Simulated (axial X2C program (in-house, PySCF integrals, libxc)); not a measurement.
What spin–orbit coupling does to NaRa

Calculated with an in-house all-electron X2C program for linear molecules (integrals from PySCF). Spin-free means the one-electron spin-free X2C Hamiltonian; two-component (2c) means X2C with spin–orbit coupling and atomic mean-field two-electron Coulomb and Gaunt terms, so the difference of the two also holds small scalar two-electron terms. Basis: Ra dyall-cv3z [15s17p11d7f1g], Na dyall-cv3z [9s8p5d2f] (cores contracted in-house); Gaussian nuclei, density fitting, unrestricted open shells. Masses: Ra 226.025 u, Na 22.990 u.

Spin-free state: M_S = 1/2, Λ = 0 (beyond evenly filled blocks: σα); fragments Ra + Na.

| level | Re (Å) | ωe (cm⁻¹) | De (eV) | μ (D) |
| --- | --- | --- | --- | --- |
| PBE0 | 4.144 | 77.8 | 0.236 | -0.78 |
| CCSD | 4.301 | 63.2 | 0.130 | n/a |
| CCSD(T) | 4.305 | 62.4 | 0.137 | n/a |
| B3LYP | 4.187 | 69.4 | 0.150 | -0.86 |

Correlated methods: 11 electrons correlated (number of frozen shells: Ra 5 s, 4 p, 3 d, 1 f; Na 2 s, 1 p), 323 virtual spin orbitals or spinors in MP2, 90 natural virtuals in coupled cluster.

Dipoles are positive if Na is the positive end.

Two-component determinant lowest at the distance of the search:

Ω = 1/2 (⟨Sz⟩ = 0.50, ⟨Lz⟩ = 0.00 at HF); fragments Ra + Na.

| level | Re (Å) | ωe (cm⁻¹) | De (eV) | μ (D) |
| --- | --- | --- | --- | --- |
| PBE0 | 4.121 | 79.4 | 0.243 | -0.68 |
| CCSD | 4.263 | 65.5 | 0.132 | n/a |
| CCSD(T) | 4.266 | 64.8 | 0.134 | n/a |
| B3LYP | 4.161 | 71.2 | 0.157 | -0.78 |

Q: From the two tables, how do the constants change at the CCSD(T) level (2c against spin-free)?

A: At the CCSD(T) level Re goes down by 0.039 Å and ωe increases by 2.4 cm⁻¹; De changes by -0.003 eV.

Occupations by symmetry block were frozen at the best pattern of an incomplete PBE0 search. Dissociation energies refer to the lowest single-determinant-based atoms at the same level and basis. Density functionals use the spin component along the axis (collinear). Coupled cluster ran in a truncated set of natural virtual spinors; the MP2 energy of the rest was added. (T) has no such correction and the atoms are truncated less, which lowers De at CCSD(T) by a hundredth of an eV or more. The determinant is spin-polarised beyond a pure state at some levels (its spin-free form has ⟨S²⟩ too high), which makes Re and μ there less reliable. The T1 diagnostic is large, a sign of multireference character. With the outer-core shells frozen, correlated bond lengths of heavy atoms tend to come out a few hundredths of an ångström too long.

Cost: 6 timed runs behind this (inputs of 2 atoms) took 5.7 to 44 s of wall time each (median 9.4 s), on one thread of Arm Neoverse V2. The hosts were shared with other jobs, which can slow a run.
